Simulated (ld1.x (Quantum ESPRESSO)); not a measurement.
**W: TM semilocal pseudisation with PBE, scalar-relativistic reference atom.**

ld1.x (Quantum ESPRESSO) 7.5 was run on this input:

```
&input
   title='W', zed=74., rel=1, dft='PBE', iswitch=3,
   config='[Xe] 4f14 5d4 6s1.5 6p0',
   nld=3, rlderiv=2.85, eminld=-8.0, emaxld=5.0, deld=0.04
 /
 &inputp
   pseudotype=1, tm=.true., lloc=0,
   nlcc=.true.,
   file_pseudopw='W.pp', file_wfcaegen='ae.wfc', file_wfcncgen='nc.wfc'
 /
3
5P  2  1   6.00   0.00  1.25  1.25  0.0
5D  3  2   4.00   0.00  2.60  2.60  0.0
5S  1  0   2.00   0.00  1.75  1.75  0.0
 &test
   configts(1)='5s2 5p6 5d4 6s1.5 6p0'
 /
```

Command:

```bash
ld1.x < W.in > W.out
```

Resulting log (shortened: banner, matrices, multipoles, cross overlaps and the repeated all-electron block are left out):

```
Program LD1 v.7.5
     --------------------------- All-electron run ----------------------------

     W
     scalar relativistic calculation

     atomic number is 74.00
     dft =PBE   lsd =0 sic =0 latt =0  beta=0.20 tr2=1.0E-14
     Exchange-correlation= PBE
                           (   1   4   3   4   0   0   0)
     mesh =1273 r(mesh) =  99.08072 a.u. xmin = -7.00 dx = 0.01250
     1 Ry =  13.60569312 eV, c = 137.03599908

     n l     nl                  e(Ry)          e(Ha)          e(eV)
     1 0     1S 1( 2.00)     -5108.2978     -2554.1489    -69501.9321
     2 0     2S 1( 2.00)      -881.8885      -440.9443    -11998.7045
     2 1     2P 1( 6.00)      -771.2010      -385.6005    -10492.7244
     3 0     3S 1( 2.00)      -203.3082      -101.6541     -2766.1491
     3 1     3P 1( 6.00)      -170.5353       -85.2677     -2320.2511
     4 0     4S 1( 2.00)       -42.1519       -21.0759      -573.5056
     4 1     4P 1( 6.00)       -31.4040       -15.7020      -427.2731
     3 2     3D 1(10.00)      -132.8684       -66.4342     -1807.7670
     5 0     5S 1( 2.00)        -6.0758        -3.0379       -82.6652
     5 1     5P 1( 6.00)        -3.4404        -1.7202       -46.8093
     4 2     4D 1(10.00)       -17.7880        -8.8940      -242.0180
     4 3     4F 1(14.00)        -2.7043        -1.3522       -36.7944
     5 2     5D 1( 4.00)        -0.5862        -0.2931        -7.9757
     6 0     6S 1( 1.50)        -0.6509        -0.3255        -8.8561
     6 1     6P 1( 0.00)        -0.2918        -0.1459        -3.9706

     final scf error:  4.0E-15 reached in  29 iterations

     Etot =  -32284.769172 Ry,  -16142.384586 Ha, -439256.661901 eV

     Ekin =   35580.296215 Ry,   17790.148107 Ha,  484094.591525 eV
     Encl =  -79812.917163 Ry,  -39906.458582 Ha,-1085910.058173 eV
     Eh   =   12593.049079 Ry,    6296.524540 Ha,  171337.161255 eV
     Exc  =    -645.197303 Ry,    -322.598651 Ha,   -8778.356508 eV

     normalization and overlap integrals

     s(1S/1S) =  1.000000  <r> =   0.0183  <r2> =    0.0005  r(max) =   0.0115
     s(2S/2S) =  1.000000  <r> =   0.0776  <r2> =    0.0071  r(max) =   0.0653
     s(2P/2P) =  1.000000  <r> =   0.0694  <r2> =    0.0059  r(max) =   0.0541
     s(3S/3S) =  1.000000  <r> =   0.2010  <r2> =    0.0462  r(max) =   0.1842
     s(3P/3P) =  1.000000  <r> =   0.2013  <r2> =    0.0470  r(max) =   0.1842
     s(4S/4S) =  1.000000  <r> =   0.4495  <r2> =    0.2281  r(max) =   0.4204
     s(4P/4P) =  1.000000  <r> =   0.4780  <r2> =    0.2599  r(max) =   0.4419
     s(3D/3D) =  1.000000  <r> =   0.1824  <r2> =    0.0390  r(max) =   0.1490
     s(5S/5S) =  1.000000  <r> =   1.0672  <r2> =    1.2800  r(max) =   0.9593
     s(5P/5P) =  1.000000  <r> =   1.2495  <r2> =    1.7715  r(max) =   1.0870
     s(4D/4D) =  1.000000  <r> =   0.5113  <r2> =    0.3030  r(max) =   0.4531
     s(4F/4F) =  1.000000  <r> =   0.6078  <r2> =    0.4645  r(max) =   0.4310
     s(5D/5D) =  1.000000  <r> =   2.0167  <r2> =    4.9173  r(max) =   1.4858
     s(6S/6S) =  1.000000  <r> =   3.0603  <r2> =   10.6273  r(max) =   2.6076
     s(6P/6P) =  1.000000  <r> =   4.2565  <r2> =   20.7820  r(max) =   3.5199

     ------------------------ End of All-electron run ------------------------

     --------------------- Generating NC pseudopotential ---------------------

      Generating local pot.: lloc=0, matching radius rcloc =   1.7500

      Computing core charge for nlcc:

       r > 0.86 : true rho core
       r < 0.86 : rho core = a sin(br)/r    a=  35.14  b=   3.09

      Integrated core pseudo-charge :  14.89

      Wfc   5P  rcut= 1.247  Using Troullier-Martins method

      Wfc   5D  rcut= 2.575  Using Troullier-Martins method

     ------------------- End of pseudopotential generation -------------------

     Computing logarithmic derivative in   2.86396

       Warning: n=2, l=0 expected 1 nodes, found 2
       Setting wfc to zero for this iteration
       (This warning will only be printed once per wavefunction)

     Computing logarithmic derivative in   2.86396
     Computing the partial wave expansion
       no projector for channel:   0
     R is outside the sphere for l=    1 j= 0.00
     R is outside the sphere for l=    2 j= 0.00

     ---------------------- Testing the pseudopotential ----------------------

     W
     scalar relativistic calculation

     atomic number is 74.00   valence charge is 14.00
     dft =PBE   lsd =0 sic =0 latt =0  beta=0.20 tr2=1.0E-14
     mesh =1273 r(mesh) =  99.08072 xmin = -7.00 dx = 0.01250

     n l     nl             e AE (Ry)        e PS (Ry)    De AE-PS (Ry)
     1 0     5S   1( 2.00)       -6.07578       -6.07578       -0.00000
     2 1     5P   1( 6.00)       -3.44042       -3.44047        0.00005
     3 2     5D   1( 4.00)       -0.58620       -0.58620        0.00000
     2 0     6S   1( 1.50)       -0.65091       -0.83683        0.18591  !
     3 1     6P   1( 0.00)       -0.29183       -0.29308        0.00125

     eps = 4.9E-15  iter = 27

     Etot =  -32284.769172 Ry,  -16142.384586 Ha, -439256.661901 eV
     Etotps =  -171.807388 Ry,     -85.903694 Ha,   -2337.558591 eV

     Ekin =      42.198621 Ry,      21.099311 Ha,     574.141491 eV
     Encl =    -268.789496 Ry,    -134.394748 Ha,   -3657.067393 eV
     Ehrt =     106.277209 Ry,      53.138605 Ha,    1445.975098 eV
     Ecxc =     -52.351210 Ry,     -26.175605 Ha,    -712.274504 eV
     (Ecc =     -31.996704 Ry,     -15.998352 Ha,    -435.337335 eV)
     Epseu=       0.857488 Ry,       0.428744 Ha,      11.666718 eV

     ---------------------- End of pseudopotential test ----------------------
```

The potential misses its own reference levels by up to 2.5 eV, so it is not fit for use. ld1.x takes every shell without a wave as core, so the model core holds the 6s electrons as well and exchange and correlation see them twice. This cancels in the reference configuration, but the file is broken for other ones, and its errors say nothing about a proper core correction.

Generation and configuration tests took about 2 s on one core of a shared server CPU.

Transferability test of the new file with ld1.x, input:

```
&input
   title='W', zed=74., rel=1, dft='PBE', iswitch=2,
   config='[Xe] 4f14 5d4 6s1.5 6p0'
 /
 &test
   file_pseudo='W.pp', nconf=8,
   configts(1)='5s2 5p6 5d4 6s1.5 6p0',
   configts(2)='5s2 5p6 5d4 6s2 6p0',
   configts(3)='5s2 5p6 5d4 6s1 6p0',
   configts(4)='5s2 5p6 5d4 6s0 6p0',
   configts(5)='5s2 5p6 5d4.5 6s1.5 6p0',
   configts(6)='5s1 5p6 5d4 6s2 6p0',
   configts(7)='5s2 5p6 5d3 6s0 6p0',
   configts(8)='5s2 5p6 5d4 6s0 6p2'
 /
```

```bash
ld1.x < W.test.in > W.test.out
```

Pseudopotential blocks of its output, shortened (energy terms left out; the distinct warnings before each block abridged to one line each):

```
     Warning: n=2, l=0 expected 1 nodes, found 2
     ---------------------- Testing the pseudopotential ----------------------

     n l     nl             e AE (Ry)        e PS (Ry)    De AE-PS (Ry)
     1 0     5S   1( 2.00)       -6.07578       -6.07578       -0.00000
     2 1     5P   1( 6.00)       -3.44042       -3.44047        0.00005
     3 2     5D   1( 4.00)       -0.58620       -0.58620        0.00000
     2 0     6S   1( 1.50)       -0.65091       -0.83683        0.18591  !
     3 1     6P   1( 0.00)       -0.29183       -0.29308        0.00125

     eps = 5.8E-15  iter = 28

     Etot =  -32284.769172 Ry,  -16142.384586 Ha, -439256.661901 eV
     Etotps =  -171.807387 Ry,     -85.903694 Ha,   -2337.558584 eV

     ---------------------- End of pseudopotential test ----------------------

          ---------------------- Testing the pseudopotential ----------------------

     n l     nl             e AE (Ry)        e PS (Ry)    De AE-PS (Ry)
     1 0     5S   1( 2.00)       -5.81173       -5.76273       -0.04900  !
     2 1     5P   1( 6.00)       -3.17526       -3.13399       -0.04126  !
     3 2     5D   1( 4.00)       -0.32927       -0.29892       -0.03035  !
     2 0     6S   1( 2.00)       -0.41988       -0.56421        0.14433  !
     3 1     6P   1( 0.00)       -0.10005       -0.08690       -0.01315  !

     eps = 3.0E-15  iter = 21

     Etot =  -32285.036163 Ry,  -16142.518081 Ha, -439260.294494 eV
     Etotps =  -172.156760 Ry,     -86.078380 Ha,   -2342.312046 eV
     dEtot_ae =      -0.266991 Ry
     dEtot_ps =      -0.349373 Ry,   Delta E=       0.082382 Ry

     ---------------------- End of pseudopotential test ----------------------

          ---------------------- Testing the pseudopotential ----------------------

     n l     nl             e AE (Ry)        e PS (Ry)    De AE-PS (Ry)
     1 0     5S   1( 2.00)       -6.36222       -6.41920        0.05698  !
     2 1     5P   1( 6.00)       -3.72754       -3.77509        0.04755  !
     3 2     5D   1( 4.00)       -0.86192       -0.89698        0.03506  !
     2 0     6S   1( 1.00)       -0.89530       -1.12946        0.23416  !
     3 1     6P   1( 0.00)       -0.50053       -0.52190        0.02137  !

     eps = 6.0E-15  iter = 24

     Etot =  -32284.383265 Ry,  -16142.191633 Ha, -439251.411371 eV
     Etotps =  -171.316602 Ry,     -85.658301 Ha,   -2330.881110 eV
     dEtot_ae =       0.385907 Ry
     dEtot_ps =       0.490785 Ry,   Delta E=      -0.104878 Ry

     ---------------------- End of pseudopotential test ----------------------

          ---------------------- Testing the pseudopotential ----------------------

     n l     nl             e AE (Ry)        e PS (Ry)    De AE-PS (Ry)
     1 0     5S   1( 2.00)       -6.99354       -7.18921        0.19567  !
     2 1     5P   1( 6.00)       -4.35840       -4.51946        0.16106  !
     3 2     5D   1( 4.00)       -1.46122       -1.58052        0.11930  !
     2 0     6S   1( 0.00)       -1.41739       -1.76909        0.35169  !
     3 1     6P   1( 0.00)       -0.95514       -1.03050        0.07536  !

     eps = 6.2E-15  iter = 20

     Etot =  -32283.230847 Ry,  -16141.615423 Ha, -439235.731921 eV
     Etotps =  -169.873229 Ry,     -84.936614 Ha,   -2311.243019 eV
     dEtot_ae =       1.538325 Ry
     dEtot_ps =       1.934158 Ry,   Delta E=      -0.395833 Ry

     ---------------------- End of pseudopotential test ----------------------

          ---------------------- Testing the pseudopotential ----------------------

     n l     nl             e AE (Ry)        e PS (Ry)    De AE-PS (Ry)
     1 0     5S   1( 2.00)       -5.73699       -5.73357       -0.00343
     2 1     5P   1( 6.00)       -3.10594       -3.09957       -0.00637  !
     3 2     5D   1( 4.50)       -0.28400       -0.27545       -0.00854  !
     2 0     6S   1( 1.50)       -0.39787       -0.55243        0.15457  !
     3 1     6P   1( 0.00)       -0.09129       -0.08465       -0.00664  !

     eps = 9.8E-15  iter = 19

     Etot =  -32284.985079 Ry,  -16142.492540 Ha, -439259.599471 eV
     Etotps =  -172.021149 Ry,     -86.010574 Ha,   -2340.466959 eV
     dEtot_ae =      -0.215907 Ry
     dEtot_ps =      -0.213762 Ry,   Delta E=      -0.002146 Ry

     ---------------------- End of pseudopotential test ----------------------

          ---------------------- Testing the pseudopotential ----------------------

     n l     nl             e AE (Ry)        e PS (Ry)    De AE-PS (Ry)
     1 0     5S   1( 1.00)       -6.78459       -6.77183       -0.01276  !
     2 1     5P   1( 6.00)       -4.09607       -4.05678       -0.03929  !
     3 2     5D   1( 4.00)       -1.08787       -1.04931       -0.03856  !
     2 0     6S   1( 2.00)       -0.99071       -1.24156        0.25085  !
     3 1     6P   1( 0.00)       -0.55240       -0.54720       -0.00520  !

     eps = 3.8E-15  iter = 19

     Etot =  -32278.757825 Ry,  -16139.378912 Ha, -439174.873354 eV
     Etotps =  -165.905055 Ry,     -82.952528 Ha,   -2257.253271 eV
     dEtot_ae =       6.011347 Ry
     dEtot_ps =       5.902332 Ry,   Delta E=       0.109016 Ry

     ---------------------- End of pseudopotential test ----------------------

          ---------------------- Testing the pseudopotential ----------------------

     n l     nl             e AE (Ry)        e PS (Ry)    De AE-PS (Ry)
     1 0     5S   1( 2.00)       -7.93503       -8.15776        0.22273  !
     2 1     5P   1( 6.00)       -5.27905       -5.46608        0.18703  !
     3 2     5D   1( 3.00)       -2.28639       -2.43054        0.14415  !
     2 0     6S   1( 0.00)       -2.08186       -2.53219        0.45033  !
     3 1     6P   1( 0.00)       -1.53018       -1.63270        0.10253  !

     eps = 6.8E-15  iter = 16

     Etot =  -32281.365306 Ry,  -16140.682653 Ha, -439210.349951 eV
     Etotps =  -167.875114 Ry,     -83.937557 Ha,   -2284.057283 eV
     dEtot_ae =       3.403866 Ry
     dEtot_ps =       3.932273 Ry,   Delta E=      -0.528408 Ry

     ---------------------- End of pseudopotential test ----------------------

          ---------------------- Testing the pseudopotential ----------------------

     n l     nl             e AE (Ry)        e PS (Ry)    De AE-PS (Ry)
     1 0     5S   1( 2.00)       -6.03685       -6.17174        0.13489  !
     2 1     5P   1( 6.00)       -3.40047       -3.50423        0.10376  !
     3 2     5D   1( 4.00)       -0.52503       -0.58875        0.06372  !
     2 0     6S   1( 0.00)       -0.56044       -0.72857        0.16813  !
     3 1     6P   1( 2.00)       -0.20156       -0.21397        0.01240  !

     eps = 4.1E-15  iter = 27

     Etot =  -32284.355605 Ry,  -16142.177802 Ha, -439251.035031 eV
     Etotps =  -171.081352 Ry,     -85.540676 Ha,   -2327.680377 eV
     dEtot_ae =       0.413567 Ry
     dEtot_ps =       0.726035 Ry,   Delta E=      -0.312467 Ry

     ---------------------- End of pseudopotential test ----------------------
```
